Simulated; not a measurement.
Two members of one family (Series SiMe2X2), computed with an electronic-structure code in the gas phase. The two geometries come from different levels. Binding counts from free atoms in the multiplicity of their measured ground term, without zero-point energy. The structures are stationary points that may keep the symmetry of their start.

First: SiMe2(OiPr)2 (singlet, charge 0, r2SCAN-D4/def2-SVP geometry).

| atom | x (Å) | y (Å) | z (Å) |
| --- | --- | --- | --- |
| Si1 | 1.016 | 0.184 | 0.233 |
| C2 | 2.256 | 1.157 | -0.766 |
| H3 | 2.970 | 1.658 | -0.091 |
| H4 | 1.760 | 1.940 | -1.361 |
| H5 | 2.838 | 0.520 | -1.451 |
| C6 | 1.842 | -1.175 | 1.214 |
| H7 | 2.514 | -0.751 | 1.977 |
| H8 | 2.439 | -1.842 | 0.570 |
| H9 | 1.091 | -1.792 | 1.734 |
| O10 | -0.189 | -0.453 | -0.739 |
| C11 | -0.136 | -0.774 | -2.122 |
| C12 | -1.566 | -0.864 | -2.628 |
| C13 | 0.638 | -2.068 | -2.339 |
| H14 | 0.382 | 0.043 | -2.668 |
| H15 | -2.102 | -1.666 | -2.097 |
| H16 | -1.592 | -1.078 | -3.708 |
| H17 | -2.095 | 0.083 | -2.444 |
| H18 | 1.679 | -1.971 | -1.994 |
| H19 | 0.165 | -2.887 | -1.772 |
| H20 | 0.659 | -2.347 | -3.405 |
| O21 | 0.264 | 1.244 | 1.272 |
| C22 | -1.120 | 1.294 | 1.610 |
| C23 | -1.328 | 2.531 | 2.465 |
| C24 | -1.555 | 0.015 | 2.313 |
| H25 | -1.707 | 1.394 | 0.675 |
| H26 | -0.750 | 2.446 | 3.400 |
| H27 | -2.392 | 2.659 | 2.721 |
| H28 | -0.983 | 3.428 | 1.930 |
| H29 | -1.438 | -0.852 | 1.644 |
| H30 | -0.948 | -0.148 | 3.219 |
| H31 | -2.615 | 0.072 | 2.609 |

| level | HOMO (eV) | LUMO (eV) | gap (eV) | binding per atom (eV) |
| --- | --- | --- | --- | --- |
| PBE-D4/def2-SVP | -5.81 | 0.53 | 6.34 | 4.24 |
| PBE-D4/def2-TZVP | -5.98 | 0.03 | 6.01 | 4.22 |
| r2SCAN-D4/def2-TZVP | -6.27 | 0.69 | 6.96 | 4.16 |
| PBE0-D4/def2-SVP | -7.31 | 1.37 | 8.68 | 4.19 |
| PBE0-D4/def2-TZVP | -7.41 | 0.82 | 8.23 | 4.16 |

Second: Si(NMeEt)2Me2 (singlet, charge 0, PBE-D4/def2-SVP geometry).

```xyz
33

Si    0.238    0.106    0.330
N    -1.452    0.521    0.063
C    -1.816    1.224   -1.154
C    -2.459    0.539    1.114
C    -2.572    1.861    1.887
H    -2.778    0.837   -1.567
H    -1.936    2.327   -1.026
H    -1.037    1.058   -1.925
H    -3.450    0.296    0.661
H    -2.249   -0.283    1.831
H    -3.390    1.820    2.636
H    -1.628    2.087    2.427
H    -2.783    2.714    1.210
N     0.741   -0.813   -1.085
C    -0.031   -1.978   -1.475
C     2.067   -0.722   -1.679
C     3.121   -1.660   -1.073
H    -0.128   -2.042   -2.585
H     0.400   -2.950   -1.129
H    -1.056   -1.900   -1.058
H     1.981   -0.930   -2.773
H     2.427    0.326   -1.603
H     4.092   -1.572   -1.605
H     3.297   -1.420   -0.002
H     2.804   -2.721   -1.130
C     0.331   -0.882    1.941
H     0.021   -0.292    2.828
H     1.381   -1.203    2.103
H    -0.294   -1.796    1.901
C     1.371    1.616    0.456
H     1.031    2.247    1.303
H     1.329    2.238   -0.461
H     2.430    1.347    0.642
```

**Question.** Estimate how these quantities change from the first to the second (second minus first).

**Answer.** 
```csv
level,Δ HOMO (eV),Δ LUMO (eV),Δ gap (eV),Δ binding per atom (eV)
PBE-D4/def2-SVP,1.28,-0.07,-1.35,-0.12
PBE-D4/def2-TZVP,1.29,-0.04,-1.32,-0.13
r2SCAN-D4/def2-TZVP,1.37,-0.08,-1.45,-0.14
PBE0-D4/def2-SVP,1.45,-0.08,-1.53,-0.12
PBE0-D4/def2-TZVP,1.45,-0.03,-1.48,-0.12
```

Wall-clock times: PBE0-D4/def2-TZVP single point (4 runs, 31 to 33 atoms), 6 to 28 s each on 2 to 4 threads, plus one NVIDIA H100 GPU for 3 of the runs; PBE-D4/def2-TZVP single point (4 runs, 31 to 33 atoms), 6 to 13 s each on 2 to 4 threads, plus one NVIDIA H100 GPU for 3 of the runs; r2SCAN-D4/def2-TZVP single point (3 runs, 31 to 33 atoms), 6 to 23 s each on 2 to 4 threads, plus one NVIDIA H100 GPU for 2 of the runs; PBE-D4/def2-SVP single point (4 runs, 31 to 33 atoms), 6 to 16 s each on 2 to 4 threads, plus one NVIDIA H100 GPU for one of the runs; PBE0-D4/def2-SVP single point (4 runs, 31 to 33 atoms), 6 to 73 s each on 2 to 4 threads, plus one NVIDIA H100 GPU for one of the runs; PBE-D4/def2-SVP relaxation (33 atoms), 36 s on 4 threads; r2SCAN-D4/def2-SVP relaxation (31 atoms), 36 s on one NVIDIA H100 GPU, with 2 threads. They ran on 2 to 4 threads of AMD EPYC 7R13 or Arm Neoverse V1, plus one NVIDIA H100 GPU for 11 of the runs. Each time covers all that its run computed. The hosts and some GPUs were shared, so the times are rough. The program was a development build.
